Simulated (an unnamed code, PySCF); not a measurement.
Molecule: SbH, charge 0, multiplicity 3. 
Coordinates optimised at B3LYP-D3(BJ)/def2-TZVP (unnamed code):
```
Sb
H 1 1.7225
```
Charge 0, spin multiplicity 3.

Property: vertical singlet-triplet gap (E(singlet) - E(triplet); the singlet is one closed-shell determinant, which may describe it poorly; each state is the SCF solution reached for its spin; for the singlet the Hartree-Fock reference is unstable and T1 is 0.013), in kcal/mol. Correlated levels leave the core frozen; radicals and triplets are spin-unrestricted; no spin-orbit term is included. The frozen core is the preceding noble-gas configuration, with the filled d and f shells of earlier blocks. Elements after Kr use the def2 effective core potentials (scalar-relativistic). CBS marks a two-point X^-3 extrapolation of the correlation energy; Hartree-Fock from the larger set. The bracket is a focal-point correction in the basis named.

```tsv
level	program	vertical singlet-triplet gap (kcal/mol)
PBE/def2-TZVPD	unnamed code	27.7
M06-2X/def2-TZVPD	PySCF	32.7
B2PLYP/def2-TZVPD	unnamed code	26.7
MP2/def2-SVPD	unnamed code	33.4
MP2/def2-TZVPPD	unnamed code	30.3
SCS-MP2/def2-SVPD	unnamed code	30.9
SCS-MP2/def2-TZVPPD	unnamed code	?
CCSD/def2-TZVPPD	unnamed code	?
RI-MP2/CBS(def2-TZVPPD,def2-QZVPPD)+[CCSD(T)-MP2]/def2-QZVPPD	unnamed code	21.9
CCSD(T)/CBS(def2-TZVPPD,def2-QZVPPD)	unnamed code	?
```

Problem. Complete the blanks.

Solution. 
- SCS-MP2/def2-TZVPPD, vertical singlet-triplet gap (kcal/mol): 27.2
- CCSD/def2-TZVPPD, vertical singlet-triplet gap (kcal/mol): 25.6
- CCSD(T)/CBS(def2-TZVPPD,def2-QZVPPD), vertical singlet-triplet gap (kcal/mol): 22.3
